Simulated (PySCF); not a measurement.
Geometry:
```json
{"atom": "C1", "x (Å)": "-2.101", "y (Å)": "1.273", "z (Å)": "-0.053"}
{"atom": "Si2", "x (Å)": "-1.106", "y (Å)": "-0.198", "z (Å)": "0.555"}
{"atom": "C3", "x (Å)": "-1.571", "y (Å)": "-1.783", "z (Å)": "-0.333"}
{"atom": "C4", "x (Å)": "0.717", "y (Å)": "0.113", "z (Å)": "0.258"}
{"atom": "O5", "x (Å)": "1.321", "y (Å)": "1.197", "z (Å)": "0.836"}
{"atom": "C6", "x (Å)": "2.612", "y (Å)": "1.222", "z (Å)": "0.476"}
{"atom": "C7", "x (Å)": "2.912", "y (Å)": "0.173", "z (Å)": "-0.343"}
{"atom": "C8", "x (Å)": "1.683", "y (Å)": "-0.530", "z (Å)": "-0.473"}
{"atom": "F9", "x (Å)": "1.507", "y (Å)": "-1.630", "z (Å)": "-1.188"}
{"atom": "H10", "x (Å)": "-3.171", "y (Å)": "1.144", "z (Å)": "0.174"}
{"atom": "H11", "x (Å)": "-1.990", "y (Å)": "1.396", "z (Å)": "-1.142"}
{"atom": "H12", "x (Å)": "-1.758", "y (Å)": "2.200", "z (Å)": "0.432"}
{"atom": "H13", "x (Å)": "-1.315", "y (Å)": "-0.346", "z (Å)": "2.031"}
{"atom": "H14", "x (Å)": "-2.643", "y (Å)": "-1.995", "z (Å)": "-0.202"}
{"atom": "H15", "x (Å)": "-1.364", "y (Å)": "-1.704", "z (Å)": "-1.411"}
{"atom": "H16", "x (Å)": "-1.000", "y (Å)": "-2.638", "z (Å)": "0.058"}
{"atom": "H17", "x (Å)": "3.209", "y (Å)": "2.041", "z (Å)": "0.870"}
{"atom": "H18", "x (Å)": "3.869", "y (Å)": "-0.073", "z (Å)": "-0.796"}
```

Isolated molecule, rapidly exchanging positions averaged, non-relativistic, a single conformation. NMR shieldings at HF/pcSseg-1/GIAO; coordinates at the PBE0-D3(BJ)/def2-SVP level; PySCF 2.14.

Problem. Predict the 2D correlation tables (HSQC, COSY, HMBC).

Solution. 

HSQC (one-bond C–H):
```csv
δH,δC
7.65 (H17),156.5 (C6)
6.48 (H18),106.6 (C7)
0.40 (H10/H11/H12/H14/H15/H16),-3.2 (C1/C3)
```

COSY cross peaks (H two or three bonds apart, from the bond graph; peaks can be absent where the dihedral angle is near 90°):
```csv
δH,δH
7.65 (H17),6.48 (H18)
4.41 (H13),0.40 (H10/H11/H12/H14/H15/H16)
```

HMBC (two and three bonds, from the bond graph):
```csv
δH,δC
7.65 (H17),"171.7 (C8), 144.0 (C4), 106.6 (C7)"
6.48 (H18),"171.7 (C8), 156.5 (C6), 144.0 (C4)"
4.41 (H13),"171.7 (C8), 144.0 (C4), -3.2 (C1/C3)"
0.40 (H10/H11/H12/H14/H15/H16),"144.0 (C4), -3.2 (C1/C3)"
```

References, each an isolated molecule treated in the same way: $^{1}$H, $^{13}$C vs TMS.

Shifts are as computed. Against solution values, carbons near 30 ppm lie about -0 ppm off and those near 130 ppm about +7 ppm. Of 1309 compounds with measured shifts, 239 miss one by over three times the rms of a fit or turn the order of signals round; such compounds aren't used in these exercises.

Run time: the HF/pcSseg-1 NMR shielding run behind this (18 atoms in its input) took 35 s of wall time on one thread of Arm Neoverse N1, with a peak memory of 0.92 GiB. The host was shared, so the time is rough.
